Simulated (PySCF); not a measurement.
**Correlation energy of Md⁺ (mendelevium, charge +1)**

[Rn] 5f13 6d1, one real determinant (an excited configuration). All numbers are calculated (PySCF 2.14, scalar relativity by spin-free X2C-1e, in cc-pVDZ-X2C (9s8p6d4f1g, 100 functions)). Frozen: [Xe] 4f14 5d10; 22 electrons correlated.

```json
{"level": "CCSD", "correlation energy (mhartree)": "-787.29"}
{"level": "(T)", "correlation energy (mhartree)": "-21.60"}
{"level": "CCSD(T)", "correlation energy (mhartree)": "-808.89"}
```

Diagnostics: T1 = 0.0085, D1 = 0.0162, largest double amplitude 0.041.

The real determinant used has ⟨L²⟩ near 18 against 30 for a pure H term, so it mixes terms. Spin-orbit coupling, absent here, splits the open shell strongly.

Cost of the coupled-cluster step: roughly 27 core-seconds, for 22 correlated electrons.

The reference is one real determinant that mixes LS terms of this configuration.
